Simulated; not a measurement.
The numbers below are computed, except where a source is named.
Species: Pd+. Configuration: [Kr] 4d9.

Code: a radial shooting solver on a logarithmic mesh with Libxc functionals. Model: Dirac Kohn-Sham, BLYP, spin-unpolarised, spherical densities, finite nucleus; open shells fill j = l - 1/2 first; Fermi nuclear charge, rms radius 4.5318 fm.

Energy parts (eV):
part                       energy
total                 -137338.217
kinetic                143452.123
electron-nucleus      -332389.954
Hartree                 55530.564
exchange-correlation    -3930.950

Orbitals (lengths in bohr, moments of r in powers of bohr; <r^-3> diverges for s and p1/2):
\begin{tabular}{lrrrr}
orbital & occ. & eigenvalue (eV) & <r^-3> & small-component weight \\ \hline
1s1/2 & 2 & -24167.10 & - & 2.83e-02 \\
2s1/2 & 2 & -3537.290 & - & 5.91e-03 \\
2p1/2 & 2 & -3282.301 & - & 5.92e-03 \\
2p3/2 & 4 & -3122.813 & 3253 & 5.69e-03 \\
3s1/2 & 2 & -646.7768 & - & 1.65e-03 \\
3p1/2 & 2 & -546.1244 & - & 1.59e-03 \\
3p3/2 & 4 & -518.3329 & 576.0 & 1.53e-03 \\
3d3/2 & 4 & -339.9753 & 87.74 & 1.42e-03 \\
3d5/2 & 6 & -334.4332 & 82.81 & 1.40e-03 \\
4s1/2 & 2 & -96.5601 & - & 4.10e-04 \\
4p1/2 & 2 & -65.4331 & - & 3.54e-04 \\
4p3/2 & 4 & -60.9489 & 92.82 & 3.36e-04 \\
4d3/2 & 4 & -14.8302 & 7.852 & 1.89e-04 \\
4d5/2 & 5 & -14.3505 & 7.287 & 1.84e-04 \\
\end{tabular}

The highest occupied level is 4d5/2 at -14.350 eV. For comparison, the ionisation energy in NIST's Atomic Spectra Database is 19.4 eV (semi-empirical). In exact Kohn-Sham theory the highest level is minus the ionisation energy, but local and semilocal functionals leave it too shallow, through self-interaction and a potential that decays too fast; potentials with the right tail come closer. The electron density at the nucleus is 1.328e+05 e/bohr^3. The density falls to 0.001 e/bohr^3 at r = 3.69 bohr.

Beside tabulated values, note that spin-unpolarised runs miss the spin-polarisation part of the exchange energy of open shells.

Run time: the run behind this needed 0.15 s (wall time) on one thread (processor not recorded).
